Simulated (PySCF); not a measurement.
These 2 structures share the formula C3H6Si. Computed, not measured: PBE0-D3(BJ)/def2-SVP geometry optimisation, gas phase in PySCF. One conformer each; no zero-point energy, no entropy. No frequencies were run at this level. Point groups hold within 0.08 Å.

Problem. Order them by energy at this level, lowest first, and give relative energies in kcal/mol.
A. `C#CC[SiH3]`
B. `C(#C[SiH3])C`

Solution. B (0.0), A (10.5).

| SMILES | E (Eh) | E rel (kcal/mol) | dipole (D) | point group | A, B, C (MHz) |
| --- | --- | --- | --- | --- | --- |
| CC#C[SiH3] | -406.91707 | 0.0 | 1.61 | C3 | 55279, 2054, 2054 |
| C#CC[SiH3] | -406.90031 | 10.5 | 0.63 | Cs | 17886, 2961, 2663 |

Problem. How do the relative energies change in single points at B3LYP/pcSseg-2 (no added dispersion term) on the same geometries?

Solution. 
| SMILES | PBE0-D3(BJ)/def2-SVP (kcal/mol) | B3LYP/pcSseg-2 (kcal/mol) | shift |
| --- | --- | --- | --- |
| CC#C[SiH3] | 0.0 | 0.0 | 0.0 |
| C#CC[SiH3] | 10.5 | 11.7 | +1.2 |

Each column counts from its own lowest isomer. The order is unchanged; the largest shift is 1.2 kcal/mol.

Wall time of the runs with 10 atoms in the input: PBE0-D3(BJ)/def2-SVP geometry optimisation (2 runs), 10 s each; B3LYP/pcSseg-2 NMR shielding (2 runs), 17 to 34 s each. They ran on one thread of Arm Neoverse N1 (where recorded). Each time covers all that its run computed. Some hosts were shared with other jobs.
